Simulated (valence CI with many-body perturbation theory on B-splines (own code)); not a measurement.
**Energy levels of Sg LVIII**

Computed by valence CI with perturbative core correlation (CI+MBPT): three valence electrons over a frozen Dirac-Fock core [Kr] 4d10, a basis of 8 s, 8 p, 9 d, 9 f, 6 g, 3 h, 2 i functions for each j, with the one-electron correlation potential Σ1, the two-electron term Σ2, the three-electron term Σ3, Breit, model QED; selected CI, second order for the rest (own B-spline code, finite nucleus).

No measured spectrum was set against this ion. As an estimate, large intervals hold to a few tenths of a per cent, small ones and those within an open d or f shell to about a per cent. Core correlation moves these levels by up to 10000 cm⁻¹, and in measured spectra 5 to 20 % of such shifts remained as error; rates that hang on mixing are uncertain with them. Only levels of the ground parity were solved; by the run's estimate the other parity begins above the list, which can be wrong where configurations are misplaced. The start configuration was taken from a lighter ion of the sequence.

Levels 1 to 41 of 41, with energies above the lowest level, (4f5/2^3) J=9/2. "Leading %" is the weight of the configuration and term that name the level; weights of strongly mixed levels are sums over their largest components and can fall short. In the jj column 3d3/2^4 stands for four electrons in 3d with j = 3/2.

```tsv
No.	Configuration	Term	J	E (eV)	Leading %	Leading jj	Second component
1	4f3	4I°	9/2	0.00	56	4f5/2^3 (99 %)	35 % 4f3 2H°
2	4f3	2D°	3/2	9.26	45	4f5/2^3 (99 %)	31 % 4f3 4F°
3	4f3	4G°	5/2	15.33	39	4f5/2^3 (98 %)	39 % 4f3 2F°
4	4f3	4I°	11/2	30.79	85	4f5/2^2 4f7/2 (99 %)	13 % 4f3 2H°
5	4f3	2G°	9/2	35.47	35	4f5/2^2 4f7/2 (98 %)	32 % 4f3 4I°
6	4f3	2K°	13/2	38.95	59	4f5/2^2 4f7/2 (97 %)	28 % 4f3 4I°
7	4f3	4F°	5/2	39.12	63	4f5/2^2 4f7/2 (99 %)	22 % 4f3 2D°
8	4f3	4S°	3/2	39.48	35	4f5/2^2 4f7/2 (99 %)	33 % 4f3 4F°
9	4f3	2G°	7/2	39.55	54	4f5/2^2 4f7/2 (99 %)	23 % 4f3 4G°
10	4f3	2L°	15/2	43.17	51	4f5/2^2 4f7/2 (97 %)	39 % 4f3 2K°
11	4f3	4G°	7/2	43.93	57	4f5/2^2 4f7/2 (98 %)	20 % 4f3 2F°
12	4f3	4D°	5/2	46.45	38	4f5/2^2 4f7/2 (99 %)	31 % 4f3 2D°
13	4f3	4D°	1/2	46.48	66	4f5/2^2 4f7/2 (100 %)	34 % 4f3 2P°
14	4f3	4D°	3/2	46.59	42	4f5/2^2 4f7/2 (98 %)	37 % 4f3 2D°
15	4f3	2I°	11/2	46.85	44	4f5/2^2 4f7/2 (99 %)	42 % 4f3 2H°
16	4f3	2H°	9/2	50.53	39	4f5/2^2 4f7/2 (94 %)	30 % 4f3 2G°
17	4f3	4D°	7/2	64.71	38	4f5/2^2 4f7/2 (87 %)	38 % 4f3 2F°
18	4f3	4I°	13/2	65.19	72	4f5/2 4f7/2^2 (97 %)	26 % 4f3 2K°
19	4f3	2H°	9/2	70.09	41	4f5/2 4f7/2^2 (99 %)	35 % 4f3 4F°
20	4f3	4I°	15/2	71.30	48	4f5/2 4f7/2^2 (94 %)	39 % 4f3 2L°
21	4f3	2H°	11/2	71.50	64	4f5/2 4f7/2^2 (98 %)	19 % 4f3 4G°
22	4f3	4F°	7/2	71.81	49	4f5/2 4f7/2^2 (98 %)	40 % 4f3 2G°
23	4f3	4S°	3/2	73.11	41	4f5/2 4f7/2^2 (99 %)	29 % 4f3 2D°
24	4f3	2D°	5/2	75.93	67	4f5/2 4f7/2^2 (99 %)	23 % 4f3 4F°
25	4f3	4G°	9/2	76.09	50	4f5/2 4f7/2^2 (97 %)	30 % 4f3 2H°
26	4f3	2P°	1/2	78.29	66	4f5/2 4f7/2^2 (100 %)	34 % 4f3 4D°
27	4f3	2I°	11/2	78.43	38	4f5/2 4f7/2^2 (98 %)	32 % 4f3 4G°
28	4f3	2I°	13/2	79.02	84	4f5/2 4f7/2^2 (99 %)	15 % 4f3 2K°
29	4f3	2L°	17/2	80.09	100	4f5/2 4f7/2^2 (100 %)	
30	4f3	2D°	3/2	80.99	45	4f5/2 4f7/2^2 (99 %)	41 % 4f3 4D°
31	4f3	2F°	5/2	82.60	47	4f5/2 4f7/2^2 (99 %)	30 % 4f3 4D°
32	4f3	4D°	7/2	84.90	39	4f5/2 4f7/2^2 (89 %)	32 % 4f3 2F°
33	4f3	2G°	9/2	88.19	72	4f5/2 4f7/2^2 (95 %)	23 % 4f3 2H°
34	4f3	2F°	7/2	91.49	46	4f5/2 4f7/2^2 (95 %)	44 % 4f3 2G°
35	4f3	2K°	15/2	101.86	47	4f7/2^3 (96 %)	43 % 4f3 4I°
36	4f3	2F°	5/2	102.13	61	4f5/2 4f7/2^2 (85 %)	29 % 4f3 2D°
37	4f3	2G°	9/2	106.17	50	4f7/2^3 (97 %)	27 % 4f3 4F°
38	4f3	2H°	11/2	109.39	51	4f7/2^3 (98 %)	35 % 4f3 4G°
39	4f3	2D°	3/2	109.97	43	4f7/2^3 (99 %)	39 % 4f3 2P°
40	4f3	2F°	5/2	120.65	51	4f7/2^3 (85 %)	35 % 4f3 2D°
41	4f3	2F°	7/2	125.22	62	4f7/2^3 (94 %)	20 % 4f3 2G°
```

The ionisation energy to 4f2 3H_4 of the next ion comes out as 3456.8 eV. All 41 levels together are meant to be complete up to 130.23 eV.

The calculation behind this took 1.7 min of wall time on one thread of Arm Neoverse V1. The host was shared with other jobs, which can slow a run.
